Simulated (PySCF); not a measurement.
Al(Cl)(Me)(SiH3) (CH₆AlClSi), SMILES [CH3][Al]([SiH3])[Cl].

The structure is a stationary point at PBE0-D3(BJ)/def2-SVP. The structure was generated by enumeration; whether it is a known compound was not checked.

Method: PySCF with PBE0-D3(BJ)/def2-SVP.

Frequencies are harmonic and unscaled.

A small imaginary wavenumber (i) marks a very flat motion, where grid noise or a shallow saddle decides the sign.

Computed harmonic wavenumbers and intensities:
| mode | ν (cm⁻¹) | IR (km/mol) | Raman (Å⁴/amu) | depolarisation | moving atoms (share of kinetic energy) |
|---|---|---|---|---|---|
| 1 | 12i | 0.0 | 0.1 | 0.75 | H 97 % |
| 2 | 28 | 0.0 | 0.1 | 0.75 | H 97 % |
| 3 | 97 | 3.9 | 1.8 | 0.74 | Cl 28 %, Si 23 %, H 19 %, Al 16 %, C 13 % |
| 4 | 153 | 7.8 | 3.8 | 0.62 | C 31 %, H 24 %, Cl 21 %, Si 16 %, Al 9 % |
| 5 | 156 | 13.6 | 0.1 | 0.70 | Al 58 %, H 26 % |
| 6 | 350 | 5.6 | 26.4 | 0.10 | Si 41 %, Al 17 %, Cl 17 %, C 15 %, H 10 % |
| 7 | 423 | 4.7 | 1.7 | 0.75 | H 86 %, Si 9 % |
| 8 | 453 | 12.7 | 8.3 | 0.73 | H 82 %, Si 12 % |
| 9 | 518 | 62.0 | 3.3 | 0.56 | Al 47 %, Cl 30 %, H 13 % |
| 10 | 627 | 25.4 | 2.0 | 0.75 | H 75 %, C 17 % |
| 11 | 675 | 69.7 | 5.6 | 0.30 | Al 45 %, C 33 %, H 18 % |
| 12 | 695 | 157.6 | 0.9 | 0.50 | H 65 %, C 21 %, Al 13 % |
| 13 | 855 | 161.0 | 4.3 | 0.75 | H 90 %, Si 9 % |
| 14 | 928 | 40.0 | 26.4 | 0.75 | H 98 % |
| 15 | 933 | 37.5 | 27.6 | 0.75 | H 98 % |
| 16 | 1207 | 25.9 | 5.8 | 0.17 | H 79 %, C 21 % |
| 17 | 1414 | 1.5 | 10.6 | 0.74 | H 96 % |
| 18 | 1417 | 7.0 | 7.6 | 0.75 | H 95 % |
| 19 | 2202 | 57.5 | 249.4 | 0.00 | H 99 % |
| 20 | 2212 | 77.7 | 142.3 | 0.75 | H 96 % |
| 21 | 2213 | 91.5 | 136.6 | 0.75 | H 96 % |
| 22 | 3043 | 0.8 | 141.8 | 0.00 | H 97 % |
| 23 | 3136 | 1.5 | 84.1 | 0.75 | H 91 %, C 9 % |
| 24 | 3166 | 1.2 | 118.5 | 0.69 | H 91 %, C 9 % |
